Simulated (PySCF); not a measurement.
Someone meant to run PySCF with CASSCF(8,6)/STO-3G on C₃H₁₀Se₂Si, singlet, geometry from GFN2-xTB.

Input for PySCF:
```python
from pyscf import gto, scf, mcscf
import numpy

mol = gto.M(
    atom='''
Se    0.60182407    0.12008912    0.98119728
Se   -0.48904032    1.94334013    0.10332819
H     0.65607193    2.51283872   -0.59324283
Si   -0.01440783   -1.51149922   -0.63160370
C    -1.91617259   -1.65464660   -0.58588746
C     0.86538855   -3.09803839   -0.05970761
C     0.60273597   -0.89733025   -2.33014137
H    -2.28126400   -2.32722282   -1.35549727
H    -2.25792758   -2.02631443    0.37625646
H    -2.37683333   -0.68269788   -0.74515800
H     0.56712356   -3.36847723    0.94857662
H     1.94349787   -2.97118969   -0.06196609
H     0.62274427   -3.92631215   -0.71640059
H     1.68212985   -0.77282967   -2.33507142
H     0.15738853    0.06324914   -2.57628686
H     0.34241942   -1.59655776   -3.11820578
''',
    basis='sto-3g',
    verbose=4,
)

mf = scf.RHF(mol)
mf.kernel()
mc = mcscf.CASSCF(mf, 6, 8)
mc.fix_spin_(ss=0.0)
mc.max_cycle_macro = 1
mc.kernel()
occ = numpy.linalg.eigvalsh(mc.fcisolver.make_rdm1(mc.ci, mc.ncas, mc.nelecas))[::-1]
ss = mc.fcisolver.spin_square(mc.ci, mc.ncas, mc.nelecas)[0]
print('natural occupations', occ.round(4), ' <S^2>', round(ss, 4))
```

What the program printed (banner, timings and long lists left out):

```
******** <class 'pyscf.mcscf.mc1step.CASSCF'> ********
CAS (4e+4e, 6o), ncore = 51, nvir = 13
max_cycle_macro = 1
max_cycle_micro = 4
conv_tol = 1e-07
conv_tol_grad = None
orbital rotation max_stepsize = 0.02
orbital rotation threshold for CI restart = 0.01
augmented hessian ah_max_cycle = 30
augmented hessian ah_conv_tol = 1e-12
augmented hessian ah_linear dependence = 1e-14
augmented hessian ah_level shift = 1e-08
augmented hessian ah_start_tol = 2.5
augmented hessian ah_start_cycle = 3
augmented hessian ah_grad_trust_region = 3
kf_trust_region = 3
kf_interval = 4
ci_response_space = 4
ci_grad_trust_region = 3
with_dep4 0
natorb = False
canonicalization = True
sorting_mo_energy = False
ao2mo_level = 2
internal_rotation = False
******** <class 'pyscf.fci.addons.SpinPenaltyFCISolver'> ********
max. cycles = 50
conv_tol = 1e-08
davidson only = True
linear dependence = 1e-12
level shift = 0.001
max iter space = 12
nroots = 1
pspace_size = 400
spin = None
CASCI E = -5150.88782953168  S^2 = 0.0000000
Set conv_tol_grad to 0.000316228
macro iter   1 ( 21 JK    4 micro), CASSCF E = -5150.89582119665  dE = -7.99166497e-03  S^2 = 0.0000000
               |grad[o]|=0.0209  |grad[c]|=0.0603  |ddm|=0.0401  |maxRot[o]|=0.286
1-step CASSCF not converged,   1 macro ( 21 JK   4 micro) steps
CASSCF canonicalization
Density matrix diagonal elements [1.97707184 1.9786622  1.99217239 1.99042289 0.0358093  0.02586137]
CASSCF energy = -5150.89582119665
CASCI E = -5150.89582119665  E(CI) = -10.9848903290722  S^2 = 0.0000000
natural occupations [1.9982 1.9976 1.9758 1.9675 0.0356 0.0253]  <S^2> 0.0
```

### Question
What went wrong, and how is it mended?

### Answer
max_cycle_macro is too small. The run doesn't converge: `1-step CASSCF not converged,   1 macro ( 21 JK   4 micro) steps`. Mend: leave the default.
```diff
 mc.fix_spin_(ss=0.0)
-mc.max_cycle_macro = 1
 mc.kernel()
```
The mended run converges to -5150.89922 Eh.
